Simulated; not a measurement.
Kinetic energies: the exact non-interacting value of the Kohn-Sham orbitals and orbital-free approximations, in hartree. Species: Ti21+ 1s1; Tl70+ [Ne] 3s1. All-electron calculation, non-relativistic Kohn-Sham, PBE, spin-polarised, spherical densities, point nucleus. Program: a radial shooting solver on a logarithmic mesh with Libxc functionals. Every spin shell is full or empty, so the densities are truly spherical. Functionals are evaluated on that one density, not self-consistently.

functional        Ti21+    Tl70+
exact           241.856  12723.1
Thomas-Fermi     221.91    11939
von Weizsacker   241.86   6857.5
TF + vW/9        248.79    12701
TF + vW/5        270.28    13310
revAPBEK         249.31    12833
Perdew 92        248.84    12702
Thakkar          248.00    12737
LKT              393.65    16172

Cost: of two timed runs behind this, the shorter took 0.07 s of wall time and the longer 0.15 s, on one thread (processor not recorded).
